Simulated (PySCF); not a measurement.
C₆H₈NOSi (doublet state).
Structure used (GFN2-xTB), in Å, numbered top down from 1:
```xyz
17
C6H8NOSi angstrom
C     -3.5646   -0.2131    0.1325
Si    -1.9439   -1.1493    0.4055
C     -0.3909   -0.2490    0.0658
C     -0.0963    0.8688   -0.7083
C      1.2884    1.0083   -0.7086
C      1.7986   -0.0355    0.0490
C      3.1431   -0.3980    0.3906
N      4.2223    0.1890    0.0647
O      0.7700   -0.7973    0.5132
H     -3.5101    0.4222   -0.7471
H     -4.3941   -0.9006   -0.0046
H     -3.8012    0.4203    0.9848
H     -1.8967   -2.1597    1.4480
H     -0.8129    1.5035   -1.1896
H      1.8578    1.7720   -1.2003
H      3.2395   -1.2880    1.0062
H      4.0842    1.0183   -0.5118
```

The hyperfine couplings belong to this conformer and change with its torsions.

As a line formula: `[H]/N=C\C1=CC=C([SiH]C)O1` [radical].

Theory: UKS B3LYP, pcH-1 on C H N O Si, non-relativistic, mean-field spin-orbit, GIAO in PySCF. The structure is a single GFN2-xTB conformer in the gas phase; no vibrational or solvent corrections. Couplings are sensitive to structure, and on GFN2-xTB geometries they can be far from those on DFT ones, by a factor of two or more for some ions and for spin on atoms past the first row. The SCF solution wasn't tested for stability.

(1) Predict the first-order ENDOR lines of N8, H10/H11/H12, H14, H17, H13, H15 and H16 under fast tumbling at B = 335.9 mT (X band).

(2) Which pairs are centred on the nuclear Larmor frequency, and which on half the coupling?

(3) At what field would the lower line of N8 fall to zero frequency?

Answers

(1) ν± = |νn ± a/2|, one line for each electron-spin manifold; νn = |g_N| × 7.62259 MHz/T × B.

```csv
nuclei,isotope,g_N,νn (MHz),a_iso (MHz),lower line (MHz),upper line (MHz)
N8,14N,0.4038,1.03,3.55,0.74,2.81
H10/H11/H12,1H,5.5857,14.30,25.68,1.46,27.14
H14,1H,5.5857,14.30,-9.55,9.52,19.08
H17,1H,5.5857,14.30,-6.53,11.04,17.56
H13,1H,5.5857,14.30,-5.97,11.32,17.29
H15,1H,5.5857,14.30,4.13,12.24,16.37
H16,1H,5.5857,14.30,1.62,13.49,15.11
```

(2) Centred on νn, since |a| < 2νn: H10/H11/H12, H14, H17, H13, H15 and H16. Centred on |a|/2 and split by 2νn: N8.

(3) Where νn = |a|/2, that is B = 1.77 MHz/(0.4038 × 7.62259 MHz/T) = 576 mT, as far as first order holds there.

Means are taken over nuclei equivalent by connectivity, which assumes that they swap fast. The three 1H nuclei of mean +25.7 MHz run from 5.1 to 60.5 MHz in the frozen geometry.

On one thread, Arm Neoverse V2 (aarch64), no GPU, shared host with 96 logical CPUs at a one-minute load of 28, this took 2.3 min of wall time (grids of density and orbitals included) and 1.1 GiB of memory at its peak.
